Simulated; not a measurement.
Problem. Coulomb parameter of the 5d shell of the tantalum ion Ta2+ in the model configuration [Xe] 4f14 5d2 6s1, as a second difference U = [E(n + 0.25) + E(n - 0.25) - 2 E(n)] / (0.25)^2 with all orbitals relaxed. "Bare": the charge of the atom changes with n. "Screened": the 6s shell takes up the change at fixed total charge, which measures U(5d,5d) + U(6s,6s) - 2 U(5d,6s). All-electron calculation, Dirac Kohn-Sham, PBEsol, spin-unpolarised, spherical densities, finite nucleus; open shells are shared between the two j in proportion to 2j + 1; Fermi nuclear charge, rms radius 5.3507 fm. Program: a radial shooting solver on a logarithmic mesh with Libxc functionals. Estimate both.

Solution. U(bare) = 10.525 eV, U(screened by 6s) = 0.769 eV.

Cost: 5 timed runs behind this needed 0.16 to 0.17 s of wall time each (median 0.16 s), on one thread (processor not recorded).
